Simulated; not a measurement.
A set of 12 reactions (ligand exchange), with CCSD(T)/CBS values in kJ/mol:

```
                                                                           reaction      ΔE
                                       `OB[SiH](O)F` + `CCO` → `CCOBO` + `O[SiH2]F`  -173.4
                              `[F][AlH2]` + `OP[SiH3]` → `O[P]([AlH2])[SiH3]` + H–F   143.6
                               `F[SiH2][InH2]` + CH₃NH₂ → `C[NH][InH2]` + `F[SiH3]`   -11.0
 `C[N]([SiH3])[AlH][F]` + `CC(=N)[SiH3]` → `C/C([SiH3])=N\[SiH3]` + `C[NH][AlH][F]`    25.3
                                       `NCC[SiH2]F` + H₂Te → `F[SiH2][TeH]` + `CCN`   -62.0
                `F[SiH2]NC[SiH3]` + `F[SiH](F)S` → `F[SiH2]S[SiH](F)F` + `NC[SiH3]`    -0.1
                                `N[SiH](F)C[SiH3]` + NH₃ → `N[SiH](N)F` + `C[SiH3]`   -58.9
                   `[SiH3]CC=[Se]` + `[NH2][AlH2]` → `[AlH2][NH][SiH3]` + `CC=[Se]`   -49.8
`[CH3][AlH][O][SiH2]O` + `O[SiH2][SiH3]` → `[CH3][AlH][O][SiH2][SiH3]` + `O[SiH2]O`    -3.6
         `[CH3][Al]([OH])[Se][GaH2]` + NH₃ → `[CH3][Al]([NH2])[OH]` + `[GaH2][SeH]`    72.0
                              `BC[NH][GeH3]` + `C=C=CN` → `BNC=C=C` + `C[NH][GeH3]`  -162.0
                                           `CS[SiH2]S` + CH₃OH → `CO[SiH2]SC` + H₂S   -37.5
```

Gas-phase electronic energies from the program, PBE0-D4/def2-TZVP geometries. CCSD(T)/CBS is the MP2 limit (def2-TZVPP, def2-QZVPP) plus CCSD(T) − MP2 in def2-TZVPP, frozen cores. This one scheme is used for every species. Functionals use def2-TZVPP. B3LYP here is the variant with VWN-RPA as its local correlation; programs differ in this. Elements past krypton have def2 core potentials. For Ga, Ge, In, Se, Te outer-core shells are correlated without core-valence functions, which leaves a few kJ/mol of doubt a bond. Scalar relativity is left out up to krypton. One conformer a species, not always the lowest. Close contacts that the SMILES don't draw, and that count in the energies: Ga···O 2.10 Å in `[CH3][Al]([OH])[Se][GaH2]`.

(1) Give the mean, mean absolute and largest difference (level minus CCSD(T)/CBS, kJ/mol) for: PBE-D4, r2SCAN-D4, PBE0-D4, ωB97M-V, B2PLYP, B3LYP, HF/def2-TZVPP, MP2/def2-TZVPP, CCSD/def2-TZVPP, HF/def2-QZVPP, MP2/def2-QZVPP, SCS-MP2/def2-QZVPP, HF/CBS(def2), MP2/CBS(def2). (An estimate is asked.)

The largest T1 diagnostic in the set is 0.016, for `C[NH][InH2]` (customary mark 0.02).

CCSD(T)/CBS is a level of theory with its own doubt, and the functionals carry their triple-zeta basis error, so these figures describe this set and don't rank the functionals.

## Answers

(1) The program gave:
```
             level  mean  mean absolute  largest
            PBE-D4   3.0            9.3    -17.3
         r2SCAN-D4   0.8            3.5      9.9
           PBE0-D4   2.8            7.3     19.5
           ωB97M-V   1.7            3.1      9.7
            B2PLYP  -1.5            4.7    -12.6
             B3LYP  -1.4            6.6    -23.8
     HF/def2-TZVPP  -4.0           12.2     28.4
    MP2/def2-TZVPP  -0.7            2.6     -8.8
   CCSD/def2-TZVPP   0.1            3.8      7.2
     HF/def2-QZVPP  -4.3           13.0     31.5
    MP2/def2-QZVPP  -1.0            2.7     -7.8
SCS-MP2/def2-QZVPP  -1.7            4.0     11.6
      HF/CBS(def2)  -4.3           13.1     32.0
     MP2/CBS(def2)  -1.1            3.0     -6.9
```

Wall times of runs on species here (2 to 14 atoms): PBE-D4/def2-TZVPP single point (47 runs), 0.2 to 10 s each on 2 to 4 threads, plus one NVIDIA H100 GPU for 2 of the runs; r2SCAN-D4/def2-TZVPP single point (47 runs), 0.45 to 15 s each on 2 to 4 threads, plus one NVIDIA H100 GPU for 2 of the runs; wB97M-V/def2-TZVPP single point (47 runs), 0.55 to 23 s each on 2 to 4 threads, plus one NVIDIA H100 GPU for 2 of the runs; CCSD(T)/def2-QZVPP single point (9 runs), 0.75 to 87 s each on 2 to 4 threads, plus one NVIDIA H100 GPU for one of the runs; PBE0-D4/def2-TZVP relaxation (47 runs), 0.6 s to 2.5 min each on 2 to 4 threads, plus one NVIDIA H100 GPU for 2 of the runs; PBE0-D4/def2-TZVP vibrational analysis (40 runs), 1.2 s to 5 min each on 2 to 4 threads, plus one NVIDIA H100 GPU for 2 of the runs. They ran on various AMD EPYC, Arm Neoverse and Intel Xeon processors (where recorded). Some hosts and some GPUs were shared, and the program was a development build.
